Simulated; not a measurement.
All-electron atom: neutral copper in [Ar] 3d8 4s1 4f2 (not the ground configuration).

All-electron calculation, scalar-relativistic Kohn-Sham, revPBE, spin-polarised, spherical densities, finite nucleus; open shells are filled with parallel spins first; Fermi nuclear charge, rms radius 3.8823 fm. Program: a radial shooting solver on a logarithmic mesh with Libxc functionals.

Energy parts (eV):
total: -45002.882
kinetic: 45674.910
electron-nucleus: -107645.502
Hartree: 18786.303
exchange-correlation: -1818.592

Orbitals (lengths in bohr, moments of r in powers of bohr; r(90%) holds 90 % of the orbital's charge):
| orbital | occ. | eigenvalue (eV) | <r^2> | r(90%) | <1/r> | <r^4> |
|---|---|---|---|---|---|---|
| 1s up | 1 | -8879.338 | 0.003656 | 0.0931 | 29.16 | 0.00003438 |
| 1s down | 1 | -8879.281 | 0.003656 | 0.0931 | 29.16 | 0.00003438 |
| 2s up | 1 | -1091.731 | 0.06530 | 0.364 | 6.326 | 0.007414 |
| 2s down | 1 | -1090.444 | 0.06519 | 0.364 | 6.331 | 0.007388 |
| 2p up | 3 | -945.7836 | 0.05233 | 0.338 | 6.207 | 0.005537 |
| 2p down | 3 | -944.8114 | 0.05223 | 0.337 | 6.211 | 0.005513 |
| 3s up | 1 | -143.1946 | 0.5734 | 1.05 | 2.016 | 0.5320 |
| 3s down | 1 | -140.6681 | 0.5748 | 1.06 | 2.011 | 0.5343 |
| 3p up | 3 | -100.2635 | 0.6391 | 1.13 | 1.869 | 0.7129 |
| 3p down | 3 | -97.7465 | 0.6410 | 1.14 | 1.865 | 0.7170 |
| 3d up | 5 | -31.5267 | 0.9660 | 1.48 | 1.519 | 2.284 |
| 3d down | 3 | -28.9647 | 0.9810 | 1.49 | 1.512 | 2.383 |
| 4s up | 1 | -19.3853 | 5.384 | 3.21 | 0.6003 | 45.10 |
| 4s down | 0 | -17.4700 | 5.630 | 3.29 | 0.5876 | 50.02 |
| 4p up | 0 | -11.7591 | 7.836 | 3.90 | 0.4948 | 99.68 |
| 4p down | 0 | -10.1596 | 8.507 | 4.10 | 0.4754 | 119.5 |
| 5s up | 0 | -4.2382 | 38.92 | 8.53 | 0.2196 | 2227 |
| 4d up | 0 | -3.2248 | 28.64 | 7.77 | 0.2695 | 1471 |
| 4f up | 2 | -0.7012 | 117.6 | 14.7 | 0.1097 | 20730 |

The highest occupied level is 4f up at -0.701 eV. The configuration is held as typed, so some empty levels lie below it. The spin density at the nucleus is 13.81 e/bohr^3 (1s 0.08, 2s -1.56, 3s 0.84, 4s 14.45). Summed over all electrons, <r^2> = 253.8 bohr^2, which gives a Langevin (diamagnetic) susceptibility term of -201 x 10^-6 cm^3/mol. The electron density at the nucleus is 2.243e+04 e/bohr^3 (large components only). The density falls to 0.001 e/bohr^3 at r = 3.44 bohr. Spin moment in Bohr magnetons: 5.

Time and hardware: the calculation behind this took 0.27 s on one thread of Arm Neoverse V2. The host was shared with other jobs, which can slow a run.
